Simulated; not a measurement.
C₆₄H₆₂, a nanocrystal cut from hexagonal diamond, relaxed as a singlet with RKS PBE-D4/def2-SVP, starting from the GFN2-xTB geometry. Force threshold 0.03 eV/Å.

Single mean-field runs in def2-SVP are fitted with def2-universal-jkfit.

Start:

Cartesian coordinates in Å:
```
C 2.198 2.531 -1.395
C 2.300 2.236 -2.888
C 2.786 1.358 -0.589
C 3.280 0.237 -1.499
C 3.800 -0.643 0.800
C 3.872 -0.934 -0.692
C 1.505 0.963 -3.161
C 2.094 -0.206 -2.350
C 3.103 -2.217 -0.973
C 2.422 2.406 2.166
C 2.961 1.267 3.032
C 0.156 3.940 -1.812
C 0.639 3.047 0.505
C 0.730 2.762 -1.000
C 1.244 1.891 1.327
C 1.735 0.780 0.373
C 2.237 -0.035 2.685
C 2.338 -0.398 1.195
C -1.002 3.450 -2.669
C -0.551 2.343 -3.611
C -0.060 1.474 -1.286
C 0.027 1.173 -2.791
C 0.537 0.291 -0.469
C 1.028 -0.816 -1.426
C 1.538 -1.702 0.907
C 1.626 -2.006 -0.618
C 2.075 -2.887 1.747
C -0.762 -0.116 -3.059
C -0.169 -1.303 -2.271
C 0.297 -2.396 -3.243
C 0.808 -3.264 -0.953
C 0.811 -3.595 -2.446
C -0.810 3.595 2.446
C -0.808 3.264 0.953
C -0.297 2.396 3.243
C 0.169 1.303 2.271
C 0.761 0.116 3.059
C -2.076 2.887 -1.747
C -1.626 2.006 0.618
C -1.537 1.702 -0.907
C -1.028 0.816 1.425
C -0.537 -0.292 0.470
C -0.027 -1.173 2.791
C 0.060 -1.475 1.285
C 0.551 -2.343 3.611
C 1.001 -3.450 2.668
C -2.338 0.398 -1.194
C -2.238 0.035 -2.685
C -1.735 -0.779 -0.373
C -1.244 -1.890 -1.326
C -0.730 -2.763 1.000
C -0.638 -3.047 -0.505
C -0.156 -3.941 1.811
C -2.962 -1.267 -3.032
C -2.422 -2.406 -2.166
C -3.104 2.217 0.973
C -2.094 0.206 2.350
C -1.505 -0.964 3.161
C -3.873 0.934 0.692
C -3.800 0.643 -0.800
C -3.280 -0.237 1.500
C -2.786 -1.357 0.589
C -2.299 -2.237 2.888
C -2.198 -2.531 1.395
H 2.757 3.447 -1.169
H 3.341 2.116 -3.190
H 1.918 3.067 -3.476
H 3.642 1.730 -0.027
H 4.072 0.619 -2.148
H 4.426 0.213 1.046
H 4.209 -1.490 1.352
H 4.921 -1.079 -0.974
H 1.553 0.729 -4.232
H 2.452 -0.956 -3.054
H 3.224 -2.504 -2.015
H 3.528 -3.027 -0.379
H 3.197 2.800 1.510
H 2.102 3.245 2.782
H 4.038 1.150 2.904
H 2.793 1.475 4.092
H 0.924 4.398 -2.436
H -0.197 4.731 -1.148
H 1.203 3.967 0.705
H 2.700 -0.819 3.287
H -1.419 4.283 -3.246
H 0.183 2.724 -4.323
H -1.401 2.013 -4.210
H 2.922 -2.586 2.361
H 2.431 -3.695 1.110
H -0.697 -0.329 -4.133
H 1.072 -2.000 -3.899
H -0.523 -2.686 -3.899
H 1.236 -4.128 -0.442
H 1.812 -3.883 -2.770
H 0.169 -4.465 -2.600
H -0.165 4.465 2.600
H -1.809 3.885 2.771
H -1.235 4.129 0.440
H 0.523 2.684 3.899
H -1.072 2.001 3.899
H 0.697 0.328 4.134
H -2.431 3.695 -1.111
H -2.923 2.585 -2.362
H 1.400 -2.013 4.209
H -0.183 -2.724 4.322
H 1.418 -4.284 3.245
H -2.700 0.820 -3.286
H -1.203 -3.967 -0.705
H 0.199 -4.731 1.148
H -0.925 -4.399 2.434
H -2.794 -1.475 -4.092
H -4.038 -1.149 -2.903
H -2.101 -3.245 -2.781
H -3.199 -2.800 -1.512
H -3.529 3.027 0.380
H -3.222 2.505 2.016
H -2.452 0.956 3.054
H -1.555 -0.729 4.232
H -4.922 1.080 0.974
H -4.208 1.492 -1.350
H -4.426 -0.213 -1.046
H -4.073 -0.618 2.149
H -3.642 -1.730 0.027
H -1.918 -3.068 3.476
H -3.340 -2.116 3.190
H -2.758 -3.447 1.168
```

Estimate the energy that the relaxation releases and the steps that it takes.

0.67 eV, in 3 steps; 24 s on 11 threads of AMD EPYC 7R13 on a shared host and a whole NVIDIA H100 80GB HBM3. No frequencies were taken in this run, so the end may be a saddle point.

Does the start keep its bonding?

By distances, no bond broke or formed. The bond that changes most is C24–C26, from 1.56 to 1.59 Å (atoms count from 1).

Predict the relaxed structure.


Cartesian coordinates in Å:
```
C 2.213 2.556 -1.412
C 2.312 2.259 -2.913
C 2.805 1.366 -0.595
C 3.304 0.233 -1.504
C 3.831 -0.654 0.812
C 3.905 -0.954 -0.686
C 1.515 0.978 -3.189
C 2.110 -0.206 -2.366
C 3.129 -2.241 -0.976
C 2.443 2.411 2.186
C 2.992 1.262 3.055
C 0.145 3.982 -1.837
C 0.638 3.078 0.501
C 0.737 2.801 -1.012
C 1.257 1.910 1.338
C 1.749 0.788 0.378
C 2.255 -0.045 2.718
C 2.365 -0.413 1.219
C -1.024 3.493 -2.698
C -0.564 2.379 -3.643
C -0.065 1.498 -1.304
C 0.023 1.190 -2.828
C 0.542 0.291 -0.471
C 1.036 -0.825 -1.439
C 1.555 -1.727 0.923
C 1.645 -2.041 -0.615
C 2.100 -2.924 1.771
C -0.771 -0.107 -3.087
C -0.170 -1.314 -2.295
C 0.305 -2.420 -3.257
C 0.814 -3.303 -0.953
C 0.828 -3.629 -2.454
C -0.828 3.629 2.454
C -0.814 3.303 0.953
C -0.305 2.420 3.257
C 0.170 1.314 2.295
C 0.771 0.107 3.087
C -2.100 2.924 -1.771
C -1.645 2.041 0.615
C -1.554 1.727 -0.923
C -1.036 0.825 1.439
C -0.542 -0.291 0.471
C -0.023 -1.190 2.828
C 0.065 -1.498 1.304
C 0.564 -2.379 3.643
C 1.024 -3.493 2.698
C -2.365 0.413 -1.219
C -2.255 0.044 -2.718
C -1.749 -0.788 -0.378
C -1.257 -1.910 -1.338
C -0.737 -2.801 1.012
C -0.638 -3.078 -0.501
C -0.145 -3.981 1.837
C -2.992 -1.262 -3.055
C -2.443 -2.411 -2.186
C -3.129 2.241 0.976
C -2.110 0.206 2.366
C -1.515 -0.978 3.189
C -3.905 0.954 0.686
C -3.831 0.654 -0.812
C -3.304 -0.233 1.504
C -2.805 -1.366 0.595
C -2.312 -2.259 2.913
C -2.213 -2.556 1.412
H 2.779 3.483 -1.173
H 3.368 2.142 -3.224
H 1.929 3.104 -3.513
H 3.664 1.746 -0.013
H 4.101 0.624 -2.165
H 4.461 0.221 1.063
H 4.253 -1.498 1.394
H 4.966 -1.094 -0.979
H 1.562 0.732 -4.273
H 2.460 -0.974 -3.077
H 3.243 -2.531 -2.038
H 3.552 -3.084 -0.392
H 3.224 2.823 1.516
H 2.118 3.270 2.807
H 4.085 1.141 2.920
H 2.839 1.475 4.135
H 0.926 4.446 -2.474
H -0.205 4.790 -1.164
H 1.214 4.010 0.705
H 2.710 -0.855 3.322
H -1.445 4.339 -3.283
H 0.183 2.768 -4.365
H -1.422 2.042 -4.261
H 2.972 -2.614 2.379
H 2.476 -3.735 1.117
H -0.704 -0.324 -4.178
H 1.085 -2.011 -3.929
H -0.527 -2.709 -3.929
H 1.243 -4.171 -0.414
H 1.846 -3.921 -2.782
H 0.187 -4.520 -2.620
H -0.187 4.520 2.620
H -1.846 3.921 2.782
H -1.243 4.171 0.414
H 0.528 2.709 3.929
H -1.085 2.011 3.929
H 0.704 0.323 4.178
H -2.476 3.735 -1.117
H -2.972 2.615 -2.379
H 1.421 -2.042 4.261
H -0.183 -2.768 4.365
H 1.445 -4.339 3.283
H -2.710 0.855 -3.322
H -1.214 -4.010 -0.705
H 0.205 -4.791 1.165
H -0.926 -4.446 2.474
H -2.839 -1.475 -4.135
H -4.085 -1.141 -2.920
H -2.118 -3.270 -2.807
H -3.224 -2.823 -1.516
H -3.552 3.084 0.392
H -3.243 2.531 2.038
H -2.460 0.974 3.077
H -1.562 -0.732 4.273
H -4.966 1.094 0.979
H -4.253 1.498 -1.394
H -4.461 -0.221 -1.063
H -4.101 -0.624 2.165
H -3.664 -1.746 0.013
H -1.929 -3.104 3.513
H -3.368 -2.142 3.224
H -2.779 -3.483 1.173
```
Bond lengths: 97 × C–C 1.53 to 1.59 Å; 62 × C–H 1.10 to 1.11 Å.
